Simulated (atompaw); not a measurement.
## Logarithmic derivatives: O (Z = 8), PAW (atompaw)

atompaw 4.2.0.5 input, output lines left out:

```
O 8
GGA-PBE scalarrelativistic loggrid 1500 logderivrange -4 5 226
2 2 0 0 0 0
2 1 4
0 0 0
c
v
v
2
1.65 1.45 1.20 1.10
y
-1.2
n
y
0.7
n
y
0.25
n
bloechl sinc
bessel
```

The phase is arctan(r·u′/u) with u = r·R(r), unwrapped; energies in Ry, scanned from -4 to 5 Ry. A pole is an energy at which the radial function vanishes at the test radius. The pseudo phase is shifted by a multiple of π to meet the all-electron one at the reference energy, and phase errors are pseudo minus all-electron; the curves can meet again beyond the range given. Levels narrower than the energy grid can be missing from the lists of poles.

Problem. For each channel, where are the poles, and over which energies does the pseudopotential scatter like the atom?

Solution.

```json
{"channel": "s", "radius (bohr)": "1.66", "reference energy (Ry)": "-1.76", "poles, all-electron": "-0.60", "poles, pseudo": "-0.60, 1.09", "unbroken range about the reference energy with phases within 0.05 rad": "below 0.7", "phase error 1 Ry above the reference energy (rad)": "-0.000"}
{"channel": "p", "radius (bohr)": "1.66", "reference energy (Ry)": "-0.66", "poles, all-electron": "0.45", "poles, pseudo": "0.45", "unbroken range about the reference energy with phases within 0.05 rad": "the whole range", "phase error 1 Ry above the reference energy (rad)": "+0.000"}
{"channel": "d", "radius (bohr)": "1.66", "reference energy (Ry)": "0.25", "poles, all-electron": "none", "poles, pseudo": "none", "unbroken range about the reference energy with phases within 0.05 rad": "the whole range", "phase error 1 Ry above the reference energy (rad)": "+0.000"}
```

Phases in the s channel:

```csv
E (Ry),all-electron,pseudo
-4.00,1.133,1.131
-3.52,1.045,1.043
-3.04,0.878,0.876
-2.56,0.467,0.465
-2.08,-0.503,-0.503
-1.60,-1.185,-1.185
-1.12,-1.440,-1.440
-0.64,-1.563,-1.563
-0.16,-1.640,-1.642
0.32,-1.696,-1.706
0.80,-1.744,-1.823
1.28,-1.789,-4.836
1.76,-1.835,-4.909
2.24,-1.885,-4.952
2.72,-1.946,-4.993
3.20,-2.023,-5.036
3.68,-2.127,-5.083
4.16,-2.280,-5.140
4.64,-2.517,-5.209
```

The atompaw run behind this needed 1.1 s on one thread (processor not recorded).
